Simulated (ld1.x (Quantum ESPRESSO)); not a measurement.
**Transferability test, TM potential for chlorine**

chlorine, norm-conserving Troullier–Martins (Kleinman–Bylander form), made with ld1.x (Quantum ESPRESSO) 7.5 (PBE, scalar-relativistic). Core [He], reference 2s2 2p6 3s1 3p6. Waves: 2s (bound): rc 0.60 bohr; 2p (bound): rc 0.60 bohr; 3d channel at 0.3 Ry: rc 0.50 bohr. Local part: the d channel. Core correction: none.

Occupied shells without a wave of their own: 3p, 3s. They enter only through the test configuration that unscreens the potential.

Energies are relative to the spin-unpolarised reference configuration 2s2 2p6 3s1 3p6; without spin polarisation the order of configurations can differ from experiment.

| valence configuration | charge | ΔE all-electron (eV) | error AE − PS (meV) |
| --- | --- | --- | --- |
| 2s2 2p6 3s2 3p5 | 0 | -12.153 | +540 |
| 2s2 2p6 3s2 3p4 | +1 | 1.722 | +786 |
| 2s2 2p6 3s2 3p3 | +2 | 27.169 | +1139 |
| 2s2 2p6 3s2 3p4.5 | +0.5 | -6.571 | +650 |
| 2s2 2p6 3s2 3p5.3 | -0.3 | -14.291 | +486 |
| 2s2 2p6 3s2 3p2 | +3 | 65.476 | +1607 |
| 2s2 2p6 3s2 3p1 | +4 | 117.719 | +2208 |

Levels in the configuration 2s2 2p6 3s2 3p3:

```json
{"level": "2s", "all-electron (eV)": "-280.586", "pseudo (eV)": "-279.964"}
{"level": "2p", "all-electron (eV)": "-219.606", "pseudo (eV)": "-218.879"}
{"level": "3s", "all-electron (eV)": "-44.917", "pseudo (eV)": "-45.151"}
{"level": "3p", "all-electron (eV)": "-31.685", "pseudo (eV)": "-31.274"}
```

The 3p, 3s levels have no wave, so the channel is fitted at the deeper level alone: the likely source of the large errors.

The potential misses its own reference levels by up to 0.4 eV.

Run time: the run behind this took 0.98 s of wall time on one thread (processor not recorded).
